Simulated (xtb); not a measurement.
Ge(H)2(vinyl)(OH) (C2H6GeO), SMILES C=[CH][GeH2][OH]. All values are semi-empirical tight-binding results from xtb (GFN2-xTB unless named), good for trends rather than for accurate numbers. The structure is a stationary point at GFN2-xTB. One conformer was computed; it need not be the lowest.

Optimised geometry:

Bonded distances (Å): Ge1–O2 1.747, Ge1–C3 1.960, Ge1–H5 1.496, Ge1–H6 1.515, O2–H7 0.955, C3–C4 1.322, C3–H8 1.085, C4–H9 1.079, C4–H10 1.080. Bond angles (°): O2–Ge1–C3 110.1, O2–Ge1–H5 101.3, O2–Ge1–H6 107.5, C3–Ge1–H5 113.9, C3–Ge1–H6 111.9, H5–Ge1–H6 111.5, Ge1–O2–H7 118.0, Ge1–C3–C4 124.1, Ge1–C3–H8 116.9, C4–C3–H8 119.1, C3–C4–H9 121.3, C3–C4–H10 122.6, H9–C4–H10 116.1.
Charge 0, spin multiplicity 1.

For metal compounds this method's bond lengths and energies can be far off.

```
Quantity                                       Value
-------------------------------------  -------------
orbital gap                                  4.80 eV
zero-point energy                      42.3 kcal/mol
G − E(el) at 298.15 K (modified RRHO)  23.1 kcal/mol
```

Question: Give the atomic charges and the Wiberg bond orders between heavy atoms. (The exact figures need the calculation; the answer reports its results.)

Answer: charges (e) Ge1 0.21, O2 -0.46, C3 -0.08, C4 -0.07, H5 -0.01, H6 -0.03, H7 0.30, H8 0.04, H9 0.05, H10 0.04. Bond orders Ge1–O2 1.18, Ge1–C3 0.86, C3–C4 1.99.
